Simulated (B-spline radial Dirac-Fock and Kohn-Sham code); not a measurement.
X-ray form factors of neutral atoms, Pt to Bk

Method: Dirac-Fock orbitals of the configuration average with a finite nucleus. Computed with a B-spline atomic structure program. f₀ is given at the stated s = sin θ/λ in Å⁻¹. f_e(0) is the forward electron scattering factor in the Born approximation.

```csv
Z,element,f₀(0.2),f₀(0.8),f₀(0.9),f₀(1.4),f₀(2.5),f_e(0) (Å)
78,Pt,66.311,33.958,30.766,19.901,11.967,10.82
79,Au,67.296,34.579,31.385,20.285,12.168,10.58
80,Hg,68.088,35.174,31.978,20.689,12.360,10.97
81,Tl,68.833,35.753,32.560,21.109,12.545,12.60
82,Pb,69.514,36.318,33.126,21.543,12.724,13.19
83,Bi,70.176,36.874,33.678,21.989,12.896,13.44
84,Po,70.846,37.425,34.218,22.445,13.063,13.54
85,At,71.537,37.976,34.749,22.909,13.226,13.54
86,Rn,72.257,38.531,35.275,23.376,13.385,13.49
87,Fr,73.034,39.093,35.803,23.844,13.543,18.72
88,Ra,73.728,39.663,36.334,24.311,13.699,20.56
89,Ac,74.322,40.228,36.862,24.778,13.857,20.54
90,Th,74.910,40.794,37.390,25.243,14.016,20.20
91,Pa,76.101,41.334,37.931,25.718,14.175,19.67
92,U,77.056,41.870,38.455,26.189,14.339,19.27
93,Np,78.038,42.393,38.970,26.660,14.507,18.89
94,Pu,79.298,42.888,39.471,27.138,14.679,18.21
95,Am,80.328,43.387,39.964,27.608,14.859,17.85
96,Cm,81.091,43.899,40.455,28.065,15.048,17.87
97,Bk,82.421,44.359,40.920,28.539,15.241,17.17
```
